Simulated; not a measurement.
Results of a calculation; reference values are marked as such.
Pb35+, configuration [Ar] 3d10 4s2 4p5 4d10 4f1 5p1 (not the ground configuration).

Code: a radial shooting solver on a logarithmic mesh with Libxc functionals. Model: scalar-relativistic Kohn-Sham, PBEsol, spin-polarised, spherical densities, point nucleus; open shells are filled with parallel spins first (spin-orbit coupling, left out, can overturn this in heavy ions).

Energy parts (Ry):
total: -40351.5102
kinetic: 45802.3938
electron-nucleus: -95773.6433
Hartree: 10265.4169
exchange-correlation: -645.6776

Orbitals (lengths in bohr, moments of r in powers of bohr; r(max) is where P^2 peaks):
orbital  occ.  eigenvalue (Ry)    r(max)
1s up       1        -6579.493  0.009841
1s down     1        -6579.386  0.009840
2s up       1        -1262.085   0.05716
2s down     1        -1262.021   0.05716
2p up       3        -1097.239   0.04762
2p down     3        -1097.146   0.04762
3s up       1        -381.2819    0.1609
3s down     1        -381.0883    0.1609
3p up       3        -333.9235    0.1610
3p down     3        -333.7183    0.1610
3d up       5        -286.0709    0.1311
3d down     5        -285.8971    0.1311
4s up       1        -156.5256    0.3506
4s down     1        -156.1337    0.3506
4p up       3        -139.7313    0.3656
4p down     2        -139.3447    0.3657
4d up       5        -121.1543    0.3629
4d down     5        -120.7719    0.3629
4f up       1        -102.3494    0.3061
4f down     0        -101.9675    0.3059
5p up       1        -76.28738    0.6930
5p down     0        -75.86489    0.6933

The highest occupied level is 5p up at -1037.9 eV. The configuration is held as typed, so some empty levels lie below it. Summed over all electrons, <r^2> = 4.048 bohr^2, which gives a Langevin (diamagnetic) susceptibility term of -3.21 x 10^-6 cm^3/mol. Spin moment in Bohr magnetons: 3. The density falls to 0.001 e/bohr^3 at r = 1.35 bohr.

Timing: the calculation behind this took 0.23 s of wall time on one thread (processor not recorded).
